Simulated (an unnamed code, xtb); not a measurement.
One start relaxed at several levels (xtb for GFN2-xTB, else the unnamed code in def2-TZVP; the unnamed code runs restricted): Ge2H6O2 (intended: SMILES [OH][GeH2][O][GeH3]), H8 moved onto O1.

```xyz
10

O      0.3640     1.2065    -1.8612
Ge     0.5118    -0.0504    -0.5956
O     -0.9711    -0.0063     0.3873
Ge    -0.9144    -1.1445     1.7472
H     -0.5213     1.6585    -1.8485
H      0.6851    -1.4056    -1.3350
H      1.7252     0.3067     0.2684
H      1.3664     1.2294    -2.0489
H     -2.3263    -1.1042     2.4251
H      0.0805    -0.6902     2.8612
```
Charge 0, spin multiplicity 1.

Bonds are judged by distance (1.2 times the sum of covalent radii, 1.32 for bridging hydrogen, 1.5 where pieces are held stiffly; atoms across a flat four-ring of two O, N, S or halogen bridges, and doubly bridged s-block atoms, are not joined).

| level | first stationary point | lowering from it (kcal/mol) | final structure | point group | Ge–Ge bonds (Å) | Ge–O bonds (Å) | Ge–H bonds (Å) | lowest mode (cm⁻¹) | rough cost (core-s, shared machine) |
|---|---|---|---|---|---|---|---|---|---|
| GFN2-xTB | minimum of the loosely bound pieces | 0.0 | complex of Ge2H4O + H2O (closest contact O···H 2.4 Å), O.[O]1[GeH2][GeH2]1 | C1 | 2.481 | 1.651 to 2.186 | 1.504 to 1.557 | 71 | - |
| PBE | minimum of the loosely bound pieces | 0.0 | complex of Ge2H4O + H2O (closest contact O···H 1.9 Å), O.[O]1[GeH2][GeH2]1 | C1 | 2.349 | 1.855 to 1.886 | 1.541 to 1.551 | 57 | 300 |
| PBE0 | minimum of the loosely bound pieces | 0.0 | complex of Ge2H4O + H2O (closest contact O···H 1.9 Å), O.[O]1[GeH2][GeH2]1 | C1 | … | … | … | 53 | 600 |

**Question.** Estimate the withheld PBE0 entries.

**Answer.** 
- PBE0, Ge–Ge bonds (Å): 2.326
- PBE0, Ge–O bonds (Å): 1.831 to 1.851
- PBE0, Ge–H bonds (Å): 1.529 to 1.538

Distances between the pieces and their soft modes are only loosely converged.
GFN2-xTB: Another start of this set ends 41.6 kcal/mol lower at this level (the intended structure, SMILES [OH][GeH2][O][GeH3]; C1).
PBE: Another start of this set ends 33.2 kcal/mol lower at this level (the intended structure, SMILES [OH][GeH2][O][GeH3]; C1).
PBE0: Another start of this set ends 38.1 kcal/mol lower at this level (the intended structure, SMILES [OH][GeH2][O][GeH3]; C1).
